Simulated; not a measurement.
All-electron atom: U II in [Rn] 5f1 7s2 7p2 (not the ground configuration).

Calculated with a radial shooting solver on a logarithmic mesh with Libxc functionals: Dirac Kohn-Sham, LDA (Slater exchange, Perdew-Wang correlation), spin-unpolarised, spherical densities, point nucleus; open shells fill j = l - 1/2 first.

Energy parts (hartree):
| part | energy |
|---|---|
| total | -28067.9559 |
| kinetic | 34439.0142 |
| electron-nucleus | -72442.4520 |
| Hartree | 10398.9309 |
| exchange-correlation | -463.4490 |

Orbitals (lengths in bohr, moments of r in powers of bohr; r(90%) holds 90 % of the orbital's charge):
| orbital | occ. | eigenvalue (hartree) | r(90%) |
|---|---|---|---|
| 1s1/2 | 2 | -4254.526 | 0.0253 |
| 2s1/2 | 2 | -795.2814 | 0.0894 |
| 2p1/2 | 2 | -766.8989 | 0.0775 |
| 2p3/2 | 4 | -626.3067 | 0.0911 |
| 3s1/2 | 2 | -201.3736 | 0.217 |
| 3p1/2 | 2 | -188.4856 | 0.209 |
| 3p3/2 | 4 | -156.0957 | 0.235 |
| 3d3/2 | 4 | -135.6882 | 0.210 |
| 3d5/2 | 6 | -129.1163 | 0.217 |
| 4s1/2 | 2 | -51.90431 | 0.459 |
| 4p1/2 | 2 | -46.10745 | 0.462 |
| 4p3/2 | 4 | -37.65145 | 0.513 |
| 4d3/2 | 4 | -28.41942 | 0.521 |
| 4d5/2 | 6 | -26.86487 | 0.537 |
| 4f5/2 | 6 | -14.72403 | 0.546 |
| 4f7/2 | 8 | -14.31884 | 0.554 |
| 5s1/2 | 2 | -12.19171 | 0.941 |
| 5p1/2 | 2 | -9.93626 | 0.987 |
| 5p3/2 | 4 | -7.91480 | 1.10 |
| 5d3/2 | 4 | -4.60935 | 1.25 |
| 5d5/2 | 6 | -4.30673 | 1.29 |
| 5f5/2 | 1 | -0.84617 | 2.01 |
| 5f7/2 | 0 | -0.80811 | 2.05 |
| 6s1/2 | 2 | -2.43725 | 2.02 |
| 6p1/2 | 2 | -1.74788 | 2.24 |
| 6p3/2 | 4 | -1.36784 | 2.53 |
| 7s1/2 | 2 | -0.49257 | 4.67 |
| 7p1/2 | 2 | -0.33231 | 5.53 |
| 7p3/2 | 0 | -0.27535 | 6.18 |

The highest occupied level is 7p1/2 at -9.043 eV. The configuration is held as typed, so some empty levels lie below it. The density falls to 0.001 e/bohr^3 at r = 5.37 bohr.

Time and hardware: the calculation behind this took 0.28 s on one thread (processor not recorded).
